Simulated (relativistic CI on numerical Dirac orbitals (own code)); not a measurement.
**Energy levels of Sm2+**

These numbers are calculated, not measured: Dirac-Coulomb-Breit CI, separate exchange-only KLI orbitals for each configuration, a model potential for QED, valence Slater integrals scaled by 0.85 (own radial code, finite nucleus).

CI space (outside the closed core [Xe]): 4f6.

The lowest level is 4f6 7F_0, with 94 % of that term; Hund's rules for 4f6 give 7F with J = 0, in agreement.

```tsv
No.	Configuration	Term	J	E (cm⁻¹)	%	Next component (%)	Lifetime (s)	jj configuration (%)
1	4f6	7F	0	0.0	94	6 5D		4f5/2^4 4f7/2^2 (53)
2	4f6	7F	1	293.4	95	5 5D	3.80e+02	4f5/2^3 4f7/2^3 (46)
3	4f6	7F	2	816.1	97	3 5D	5.94e+01	4f5/2^4 4f7/2^2 (46)
4	4f6	7F	3	1499.2	98	2 5D	2.78e+01	4f5/2^3 4f7/2^3 (46)
5	4f6	7F	4	2289.0	98	1 5F	2.09e+01	4f5/2^3 4f7/2^3 (44)
6	4f6	7F	5	3146.9	98	2 5G	2.18e+01	4f5/2^3 4f7/2^3 (39)
7	4f6	7F	6	4044.6	97	3 5G	3.46e+01	4f5/2^3 4f7/2^3 (34)
8	4f6	5D	0	14383.3	82	12 3P	1.39e-01	4f5/2^6 (51)
9	4f6	5D	1	15673.5	89	6 3P	1.45e-01	4f5/2^5 4f7/2 (54)
10	4f6	5D	2	17600.8	94	3 7F	1.56e-01	4f5/2^4 4f7/2^2 (48)
11	4f6	5D	3	19925.4	95	2 5F	1.94e-01	4f5/2^3 4f7/2^3 (46)
12	4f6	5L	6	20126.9	92	6 3K	4.86e+01	4f5/2^3 4f7/2^3 (34)
13	4f6	5L	7	20926.3	95	3 3K	3.39e+01	4f5/2^3 4f7/2^3 (39)
14	4f6	5L	8	21643.9	97	1 3K	3.55e+01	4f5/2^3 4f7/2^3 (57)
15	4f6	5G	2	22012.6	94	6 3F	5.24e-01	4f5/2^3 4f7/2^3 (34)
16	4f6	5G	3	22170.6	86	11 5H	2.65e-01	4f5/2^3 4f7/2^3 (51)
17	4f6	5G	4	22218.4	71	15 5H	2.55e-01	4f5/2^3 4f7/2^3 (40)
18	4f6	5L	9	22241.3	97	2 3M	6.84e+01	4f5/2^3 4f7/2^3 (51)
19	4f6	5G	5	22271.0	73	19 5H	1.68e-01	4f5/2^4 4f7/2^2 (41)
20	4f6	5G	6	22276.7	70	16 5H	1.56e-01	4f5/2^4 4f7/2^2 (37)
21	4f6	5D	4	22613.3	86	8 5G	2.43e-01	4f5/2^2 4f7/2^4 (46)
22	4f6	5L	10	22643.9	95	5 3M	3.67e+02	4f5/2^3 4f7/2^3 (41)
23	4f6	5H	3	25688.9	85	11 5G	1.13e+00	4f5/2^3 4f7/2^3 (45)
24	4f6	5H	7	25975.5	80	14 5I	1.96e+00	4f5/2^3 4f7/2^3 (51)
25	4f6	5H	4	26067.6	71	18 5G	8.07e-01	4f5/2^2 4f7/2^4 (40)
26	4f6	5H	5	26298.5	61	21 5G	6.01e-01	4f5/2^3 4f7/2^3 (46)
27	4f6	5H	6	26315.9	62	17 5G	6.03e-01	4f5/2^3 4f7/2^3 (54)
28	4f6	3P	0	27973.5	72	14 1S		4f5/2^4 4f7/2^2 (38)
29	4f6	5I	4	28827.4	83	9 5H		4f5/2^3 4f7/2^3 (39)
30	4f6	5F	2	28832.1	86	4 3D		4f5/2^2 4f7/2^4 (33)
31	4f6	5F	3	28931.5	83	6 5G		4f5/2^3 4f7/2^3 (28)
32	4f6	5F	1	29026.2	95	4 3D		4f5/2^3 4f7/2^3 (49)
33	4f6	5I	5	29205.1	65	17 5H		4f5/2^3 4f7/2^3 (47)
34	4f6	5F	4	29286.8	82	7 5G		4f5/2^4 4f7/2^2 (30)
35	4f6	5I	6	29594.8	62	20 5H		4f5/2^3 4f7/2^3 (38)
36	4f6	5I	8	29645.4	90	6 3K		4f5/2^3 4f7/2^3 (49)
37	4f6	5F	5	29700.3	88	6 5G		4f5/2^4 4f7/2^2 (27)
38	4f6	5I	7	29990.5	74	16 5H		4f5/2^2 4f7/2^4 (44)
39	4f6	5K	5	31416.6	70	14 5I		4f5/2^3 4f7/2^3 (38)
40	4f6	5K	6	32240.2	29	24 3I		4f5/2^3 4f7/2^3 (37)
41	4f6	3P	1	32254.0	89	9 5D		4f5/2^3 4f7/2^3 (47)
42	4f6	3O	10	32644.7	69	10 1N		4f5/2^4 4f7/2^2 (61)
43	4f6	5K	6	32653.2	53	22 3K		4f5/2^3 4f7/2^3 (38)
44	4f6	5K	7	33219.8	85	7 5I		4f5/2^3 4f7/2^3 (57)
45	4f6	5K	8	33491.6	68	15 3K		4f5/2^3 4f7/2^3 (38)
```

Energies count from the lowest computed level; lifetimes are radiative, by E1, M1, E2, M2 decay to levels of this space only; some are left blank where a channel outside the calculation adds to the decay or the decay crosses a small, uncertain gap. Filled j subshells are mostly left out of the jj labels.

The mean weight of the leading LS term, summed over parents, in these 45 levels is 82 %, and that of the leading jj configuration (from the same eigenvectors) 43 %, so LS coupling describes them better.

One configuration and one scale for all Slater integrals: terms of lower spin can come out thousands of cm⁻¹ low, and their order can be wrong. 6 of the 19 excited levels that our extract of the measured tables holds in this range could be paired (the sources list more); they are missed by 9 cm⁻¹ on average and 18 at most, and levels without a partner can miss by more. Some levels of the ground configuration have no partner and can miss by 10 % or more.

Landé's interval rule says that E(J) − E(J−1) = AJ with one A. For the ground term the intervals give A = 293.4, 261.4, 227.7, 197.4, 171.6, 149.6 cm⁻¹ for J = 1, 2, 3, 4, 5, 6; the multiplet is regular.

Run time: the run behind this took 0.37 s (wall time) on one thread (processor not recorded).
